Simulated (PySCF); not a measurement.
# Finite-field polarisability of Sc⁺ (scandium, charge +1)

[Ar] 3d1 4s1, high-spin 3D determinant. All numbers are calculated (PySCF 2.14, scalar relativity by spin-free X2C-1e, in aug-cc-pVDZ-DK). Frozen: [Ar]. Energy changes in a uniform field (μhartree):

```
axis  F (au)        HF       MP2      CCSD   CCSD(T)
   x  0.0016   -94.922   -93.519   -94.108   -94.108
   x  0.0032  -379.737  -374.154  -376.550  -376.550
   z  0.0016   -99.552   -96.351   -94.512   -94.512
   z  0.0032  -398.380  -385.650  -378.406  -378.406
```

By symmetry the remaining axis equals x.

Question: Derive α along x at CCSD(T) from the two fields.

Answer: With ΔE = −αF²/2 − γF⁴/24, α = −(16 ΔE(F) − ΔE(2F))/(6F²) = 73.51 bohr³.

Question: And the mean polarisability at each level?

Answer: The components xx, yy, zz at CCSD(T) are 73.51, 73.51, 73.81, the third axis being equal by symmetry to one of the two computed. Means: HF 75.36, MP2 73.79, CCSD 73.61, CCSD(T) 73.61 bohr³.

A double-zeta set is small for polarisabilities.
